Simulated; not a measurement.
Tm4+, 65 electrons, occupied as [Kr] 4d10 4f13 5p6 (not the ground configuration).

All-electron calculation, Dirac Kohn-Sham, BLYP, spin-unpolarised, spherical densities, point nucleus; open shells fill j = l - 1/2 first. Program: a radial shooting solver on a logarithmic mesh with Libxc functionals.

Energy parts (hartree):
| part | energy |
|---|---|
| total | -13576.2728 |
| kinetic | 15035.8852 |
| electron-nucleus | -33543.1862 |
| Hartree | 5217.3503 |
| exchange-correlation | -286.3222 |

Orbitals (lengths in bohr, moments of r in powers of bohr; r(90%) holds 90 % of the orbital's charge):
| orbital | occ. | eigenvalue (hartree) | r(90%) |
|---|---|---|---|
| 1s1/2 | 2 | -2178.309 | 0.0363 |
| 2s1/2 | 2 | -368.7438 | 0.131 |
| 2p1/2 | 2 | -351.5472 | 0.116 |
| 2p3/2 | 4 | -315.5066 | 0.126 |
| 3s1/2 | 2 | -84.17366 | 0.324 |
| 3p1/2 | 2 | -76.61061 | 0.316 |
| 3p3/2 | 4 | -68.99982 | 0.335 |
| 3d3/2 | 4 | -56.10427 | 0.307 |
| 3d5/2 | 6 | -54.44049 | 0.313 |
| 4s1/2 | 2 | -17.95946 | 0.716 |
| 4p1/2 | 2 | -14.92032 | 0.738 |
| 4p3/2 | 4 | -13.20628 | 0.785 |
| 4d3/2 | 4 | -8.20870 | 0.852 |
| 4d5/2 | 6 | -7.89735 | 0.869 |
| 4f5/2 | 6 | -1.85121 | 1.28 |
| 4f7/2 | 7 | -1.80554 | 1.30 |
| 5s1/2 | 0 | -3.64054 | 1.72 |
| 5p1/2 | 2 | -2.78083 | 1.92 |
| 5p3/2 | 4 | -2.54003 | 2.05 |
| 5d3/2 | 0 | -1.40753 | 2.81 |
| 5d5/2 | 0 | -1.38258 | 2.86 |
| 6p1/2 | 0 | -1.02764 | 4.30 |
| 6p3/2 | 0 | -0.97729 | 4.49 |

The highest occupied level is 4f7/2 at -49.131 eV. The configuration is held as typed, so some empty levels lie below it. The density falls to 0.001 e/bohr^3 at r = 3.03 bohr.

Cost: the calculation behind this took 0.14 s of wall time on one thread (processor not recorded).
